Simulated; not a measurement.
No III, 100 electrons, occupied as [Xe] 4f14 5d10 5f14 6s1 6p6 6d1 (not the ground configuration). Calculated with a radial shooting solver on a logarithmic mesh with Libxc functionals: Dirac Kohn-Sham, BLYP, spin-unpolarised, spherical densities, finite nucleus; open shells are shared between the two j in proportion to 2j + 1; Fermi nuclear charge, rms radius 5.9 fm (estimated from 0.836 A^(1/3) + 0.57 fm).

Unscreened Slater integrals over Kohn-Sham orbitals (hartree). Large and small components are both included.

\begin{tabular}{lr}
integral & value \\ \hline
F0(6d5/2,6d5/2) & 0.35216 \\
F2(6d5/2,6d5/2) & 0.18440 \\
F4(6d5/2,6d5/2) & 0.12128 \\
F0(6d5/2,6d3/2) & 0.36204 \\
F2(6d5/2,6d3/2) & 0.18896 \\
G2(6d5/2,6d3/2) & 0.18841 \\
G4(6d5/2,6d3/2) & 0.12396 \\
F0(6d5/2,5f7/2) & 0.44469 \\
F2(6d5/2,5f7/2) & 0.12605 \\
F4(6d5/2,5f7/2) & 0.063007 \\
G1(6d5/2,5f7/2) & 0.064135 \\
G3(6d5/2,5f7/2) & 0.048340 \\
G5(6d5/2,5f7/2) & 0.036415 \\
F0(6d5/2,5f5/2) & 0.44639 \\
F2(6d5/2,5f5/2) & 0.12202 \\
F4(6d5/2,5f5/2) & 0.059869 \\
G1(6d5/2,5f5/2) & 0.057289 \\
G3(6d5/2,5f5/2) & 0.044207 \\
G5(6d5/2,5f5/2) & 0.033570 \\
F0(6d3/2,6d3/2) & 0.37299 \\
F2(6d3/2,6d3/2) & 0.19505 \\
F0(6d3/2,5f7/2) & 0.46836 \\
F2(6d3/2,5f7/2) & 0.14126 \\
G3(6d3/2,5f7/2) & 0.057774 \\
G5(6d3/2,5f7/2) & 0.043263 \\
F0(6d3/2,5f5/2) & 0.47036 \\
F2(6d3/2,5f5/2) & 0.13707 \\
G1(6d3/2,5f5/2) & 0.070410 \\
G3(6d3/2,5f5/2) & 0.053137 \\
F0(5f7/2,5f7/2) & 0.87435 \\
F2(5f7/2,5f7/2) & 0.42992 \\
F4(5f7/2,5f7/2) & 0.27994 \\
F6(5f7/2,5f7/2) & 0.20536 \\
F0(5f7/2,5f5/2) & 0.88883 \\
F2(5f7/2,5f5/2) & 0.43761 \\
F4(5f7/2,5f5/2) & 0.28521 \\
G2(5f7/2,5f5/2) & 0.43677 \\
G4(5f7/2,5f5/2) & 0.28477 \\
G6(5f7/2,5f5/2) & 0.20904 \\
F0(5f5/2,5f5/2) & 0.90398 \\
F2(5f5/2,5f5/2) & 0.44610 \\
F4(5f5/2,5f5/2) & 0.29114 \\
\end{tabular}

Timing: the calculation behind this took 0.2 s on one thread (processor not recorded).
